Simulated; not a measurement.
Values are calculated unless marked as measured or tabulated.
Species: Lr XLIX. Configuration: [Kr] 4d10 4f9.

Level of theory: Dirac Kohn-Sham, LB94 model potential, spin-unpolarised, spherical densities, finite nucleus; open shells fill j = l - 1/2 first; Fermi nuclear charge, rms radius 5.95 fm (estimated from 0.836 A^(1/3) + 0.57 fm) (a radial shooting solver on a logarithmic mesh with Libxc functionals).

Energy parts (hartree):
part                   energy
kinetic            48238.4171
electron-nucleus  -92695.0814
Hartree             8677.2453
(The LB94 potential has no energy functional, so no total or exchange-correlation energy is given.)

Orbitals (lengths in bohr, moments of r in powers of bohr):
orbital  occ.  eigenvalue (hartree)      <r^2>
1s1/2       2             -5726.711  0.0001866
2s1/2       2             -1181.707   0.002688
2p1/2       2             -1149.657   0.001789
2p3/2       4             -896.6276   0.002939
3s1/2       2             -364.4694    0.01742
3p1/2       2             -349.2085    0.01538
3p3/2       4             -288.7688    0.02122
3d3/2       4             -264.6702    0.01567
3d5/2       6             -253.2973    0.01718
4s1/2       2             -149.1015    0.07568
4p1/2       2             -141.9293    0.07364
4p3/2       4             -124.1053    0.09523
4d3/2       4             -112.7963    0.08965
4d5/2       6             -109.5500    0.09560
4f5/2       6             -95.22807    0.07936
4f7/2       3             -94.23855    0.08179

The highest occupied level is 4f7/2 at -2564.4 eV. For comparison, the ionisation energy in NIST's Atomic Spectra Database is 2470 eV (theoretical). In exact Kohn-Sham theory the highest level is minus the ionisation energy, but local and semilocal functionals leave it too shallow, through self-interaction and a potential that decays too fast; potentials with the right tail come closer.

Beside tabulated values, note that spin-unpolarised runs miss the spin-polarisation part of the exchange energy of open shells.

Time and hardware: the calculation behind this took 0.16 s on one thread (processor not recorded).
